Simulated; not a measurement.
C$_{2}$H$_{9}$AlClN (SMILES CNC.[AlH2][Cl]), singlet, geometry from GFN2-xTB (such geometries of metal compounds can be far from the true shape), atoms displaced at random by about 0.03 Å a coordinate; R2SCAN/STO-3G, gradient.

Here is a job for the program.
Input:
```yaml
crystal:
  periodic: [false, false, false]
  atoms:
    - {symbol: Al, position_ang: [-0.48357657, -0.84136331, -0.54169794]}
    - {symbol: H, position_ang: [0.51418129, -1.86675875, -0.37635046]}
    - {symbol: H, position_ang: [-1.96017999, -1.04166688, -0.16500723]}
    - {symbol: Cl, position_ang: [-0.17033015, 0.57848661, -2.03782550]}
    - {symbol: C, position_ang: [1.37835318, 0.70660561, 1.15739146]}
    - {symbol: N, position_ang: [0.01727790, 0.23633530, 1.18199748]}
    - {symbol: C, position_ang: [-0.27251846, -0.63505293, 2.32324764]}
    - {symbol: H, position_ang: [1.71153993, 1.14306082, 2.13159857]}
    - {symbol: H, position_ang: [2.00926626, -0.14055303, 0.96990055]}
    - {symbol: H, position_ang: [1.49338226, 1.47465752, 0.39124359]}
    - {symbol: H, position_ang: [-0.64403209, 1.04981168, 1.32655404]}
    - {symbol: H, position_ang: [-0.05872850, -0.20388458, 3.34304460]}
    - {symbol: H, position_ang: [0.39731646, -1.51743022, 2.18717806]}
    - {symbol: H, position_ang: [-1.26404069, -0.98604745, 2.31294050]}
basis:
  gaussian:
    orbitals: STO-3G
hamiltonian:
  xc: r2scan
output: {forces: true}
```

### Question
Predict the main parts of the log of this run.

### Answer

```
Functional definition: r2SCAN
534 factors; integrals over basis functions are off by at most 3.3e-5 eV
mean field evaluation 1: about -22567.5951 eV, gradient 2.2e1 eV
mean field evaluation 2: about -22568.3566 eV, gradient 1.7e1 eV
mean field evaluation 4: about -22569.2676 eV, gradient 5.3e-1 eV
mean field evaluation 8: about -22569.1747 eV, gradient 4.4e-3 eV
mean field -22569.17473306 eV, -829.4018735039 hartree, gradient 2.5e-5 eV, S^2 0.000000; 0 other end points of the search recorded, 0 dependent functions left out
the calculation of the forces begins
reference -22569.17473972 eV, -829.4018737488 hartree; 29, 29 occupied and 13, 13 virtual orbitals, 534 factors
Total energy: -22569.17473972 eV, -829.4018737488 hartree
Atom 0 at    -0.483577    -0.841363    -0.541698 Å, force    -1.820887     1.077914     1.575373 eV/Å
Atom 1 at     0.514181    -1.866759    -0.376350 Å, force     1.018765    -1.084956    -0.067068 eV/Å
Atom 2 at    -1.960180    -1.041667    -0.165007 Å, force     0.707609    -0.012351    -0.377239 eV/Å
Atom 3 at    -0.170330     0.578487    -2.037825 Å, force     0.181685     0.413265    -0.365565 eV/Å
Atom 4 at     1.378353     0.706606     1.157391 Å, force     2.223506     1.809813     1.464749 eV/Å
Atom 5 at     0.017278     0.236335     1.181997 Å, force    -3.620795     0.280154    -1.697265 eV/Å
Atom 6 at    -0.272518    -0.635053     2.323248 Å, force     3.033455    -1.590219     2.280459 eV/Å
Atom 7 at     1.711540     1.143061     2.131599 Å, force    -0.313926    -0.112974    -0.327481 eV/Å
Atom 8 at     2.009266    -0.140553     0.969901 Å, force     0.872264    -0.895811    -0.518042 eV/Å
Atom 9 at     1.493382     1.474658     0.391244 Å, force     0.068566     0.094327    -0.531141 eV/Å
Atom 10 at    -0.644032     1.049812     1.326554 Å, force     0.323100     0.209041    -0.507140 eV/Å
Atom 11 at    -0.058729    -0.203885     3.343045 Å, force    -0.038361     0.066728    -0.963752 eV/Å
Atom 12 at     0.397316    -1.517430     2.187178 Å, force    -0.372643     0.247651     0.357765 eV/Å
Atom 13 at    -1.264041    -0.986047     2.312940 Å, force    -2.262339    -0.502583    -0.323653 eV/Å
Dipole moment:     0.202184     0.077899     1.311837 e Å
```
